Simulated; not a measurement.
Compare A (`C#[C][AlH][CH2]C`) with its isomer B (`C[C]1=C[CH2][AlH]1`).

Calculated with an electronic-structure code (gas phase, PBE0-D4/def2-TZVP geometries, no zero-point term in ΔE). CBS: MP2 limit from def2 TZ/QZ plus the TZ coupled-cluster correction, frozen cores. DFT in def2-TZVPP. B3LYP here is the variant with VWN-RPA as its local correlation; programs differ in this. One conformer a species, not always the lowest.

(1) Which isomer does CCSD(T)/CBS put lower? Give the gap. (An estimate is asked.)

(2) Give E(B) − E(A) in kcal/mol with PBE0-D4, B2PLYP, r2SCAN-D4, PBE-D4, MP2/def2-TZVPP, B3LYP, CCSD/def2-TZVPP. (Best estimate.)

Largest T1 diagnostic: 0.011.

Answers

(1) The program gave: B, by 5.1 kcal/mol.

(2) Computed: PBE0-D4 -12.9, B2PLYP -4.4, r2SCAN-D4 -9.4, PBE-D4 -11.9, MP2/def2-TZVPP -5.5, B3LYP -4.9, CCSD/def2-TZVPP -4.6. None reverses the order clearly.

From PBE to PBE0 (25 % exact exchange), in def2-TZVPP and without D4, E(B) − E(A) moves by −1.1 kcal/mol. In def2-TZVPP, CCSD(T) changes the Hartree–Fock value by −4.6 kcal/mol (the triples alone add −0.6 kcal/mol) and MP2 changes it by −4.9 kcal/mol.

Wall-clock times of runs on species here (12 atoms): PBE-D4/def2-TZVPP single point (2 runs), 2.5 to 2.8 s each; CCSD(T)/def2-TZVPP single point (2 runs), 2 to 2.6 min each. They ran on 4 threads of Arm Neoverse V1. The hosts were shared with other jobs. The program was a development build.
